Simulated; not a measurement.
Species: W. Configuration: [Xe] 4f14 5d4 6s2.

All-electron calculation, scalar-relativistic Kohn-Sham, PBE, spin-polarised, spherical densities, point nucleus; open shells are filled with parallel spins first (spin-orbit coupling, left out, can overturn this in heavy ions). Program: a radial shooting solver on a logarithmic mesh with Libxc functionals.

Energy parts (eV):
part                       energy
total                  -439262.51
kinetic                 484101.48
electron-nucleus      -1086210.29
Hartree                 171629.91
exchange-correlation     -8783.60

Orbitals (lengths in bohr, moments of r in powers of bohr):
| orbital | occ. | eigenvalue (eV) | <1/r> | <r^4> | <r^2> |
|---|---|---|---|---|---|
| 1s down | 1 | -69497.92 | 87.12 | 5.812e-07 | 0.0004628 |
| 1s up | 1 | -69497.92 | 87.12 | 5.812e-07 | 0.0004628 |
| 2s up | 1 | -11994.78 | 20.37 | 0.00008746 | 0.007118 |
| 2s down | 1 | -11994.62 | 20.37 | 0.00008746 | 0.007118 |
| 2p up | 3 | -10488.79 | 18.45 | 0.00006873 | 0.005892 |
| 2p down | 3 | -10488.66 | 18.45 | 0.00006873 | 0.005892 |
| 3s up | 1 | -2762.170 | 7.541 | 0.003216 | 0.04621 |
| 3s down | 1 | -2762.131 | 7.541 | 0.003216 | 0.04621 |
| 3p up | 3 | -2316.275 | 6.961 | 0.003462 | 0.04699 |
| 3p down | 3 | -2316.229 | 6.961 | 0.003462 | 0.04698 |
| 3d up | 5 | -1803.819 | 6.577 | 0.002676 | 0.03897 |
| 3d down | 5 | -1803.718 | 6.577 | 0.002676 | 0.03898 |
| 4s up | 1 | -569.5814 | 3.204 | 0.07548 | 0.2281 |
| 4s down | 1 | -569.4467 | 3.204 | 0.07548 | 0.2281 |
| 4p up | 3 | -423.3443 | 2.911 | 0.1007 | 0.2599 |
| 4p down | 3 | -423.2207 | 2.910 | 0.1007 | 0.2599 |
| 4d up | 5 | -238.1031 | 2.589 | 0.1485 | 0.3031 |
| 4d down | 5 | -237.9547 | 2.590 | 0.1480 | 0.3029 |
| 5s up | 1 | -79.4136 | 1.248 | 2.450 | 1.288 |
| 5s down | 1 | -77.9036 | 1.258 | 2.382 | 1.271 |
| 5p up | 3 | -43.7989 | 1.046 | 4.947 | 1.786 |
| 5p down | 3 | -41.7722 | 1.057 | 4.812 | 1.759 |
| 4f up | 7 | -32.9767 | 2.080 | 0.5321 | 0.4690 |
| 4f down | 7 | -32.6331 | 2.088 | 0.5024 | 0.4600 |
| 6s up | 1 | -6.2423 | 0.4088 | 194.3 | 10.99 |
| 5d up | 4 | -5.3047 | 0.6492 | 52.73 | 5.028 |
| 6s down | 1 | -4.7608 | 0.3797 | 273.7 | 12.77 |
| 5d down | 0 | -2.9802 | 0.6233 | 89.09 | 6.030 |
| 6p up | 0 | -1.5886 | 0.2737 | 1134 | 25.09 |
| 6p down | 0 | -0.9675 | 0.2350 | 2297 | 34.63 |

The highest occupied level is 6s down at -4.761 eV. For comparison, the ionisation energy in NIST's Atomic Spectra Database is 7.864 eV (measured). In exact Kohn-Sham theory the highest level is minus the ionisation energy, but local and semilocal functionals leave it too shallow, through self-interaction and a potential that decays too fast; potentials with the right tail come closer. The density falls to 0.001 e/bohr^3 at r = 4.78 bohr.

Run time: the calculation behind this took 0.45 s (wall time) on one thread (processor not recorded).
